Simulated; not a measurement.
Species: Sg0.25-. Configuration: [Rn] 5f14 6d5.25 7s1 (fractional occupations, a model configuration). Calculated with a radial shooting solver on a logarithmic mesh with Libxc functionals: Dirac Kohn-Sham, PBE, spin-unpolarised, spherical densities, point nucleus; open shells are shared between the two j in proportion to 2j + 1.

Unscreened Slater integrals over Kohn-Sham orbitals (cm^-1). Large and small components are both included.

integral          value
F0(6d5/2,6d5/2)   75743
F2(6d5/2,6d5/2)   37294
F4(6d5/2,6d5/2)   23973
F0(6d5/2,6d3/2)   80347
F2(6d5/2,6d3/2)   39745
G2(6d5/2,6d3/2)   39518
G4(6d5/2,6d3/2)   25545
F0(6d5/2,7s1/2)   68421
G2(6d5/2,7s1/2)   28584
F0(6d5/2,5f7/2)  100730
F2(6d5/2,5f7/2)   25261
F4(6d5/2,5f7/2)   11966
G1(6d5/2,5f7/2)  9845.8
G3(6d5/2,5f7/2)  8021.6
G5(6d5/2,5f7/2)  6225.7
F0(6d3/2,6d3/2)   85743
F2(6d3/2,6d3/2)   43138
F0(6d3/2,7s1/2)   71513
G2(6d3/2,7s1/2)   26909
F0(6d3/2,5f7/2)  111460
F2(6d3/2,5f7/2)   31123
G3(6d3/2,5f7/2)   10853
G5(6d3/2,5f7/2)  8361.3
F0(7s1/2,7s1/2)   64247
F0(7s1/2,5f7/2)   82822
G3(7s1/2,5f7/2)  3345.5
F0(5f7/2,5f7/2)  226650
F2(5f7/2,5f7/2)  113760
F4(5f7/2,5f7/2)   75007
F6(5f7/2,5f7/2)   55391

Run time: the calculation behind this took 0.32 s of wall time on one thread (processor not recorded).
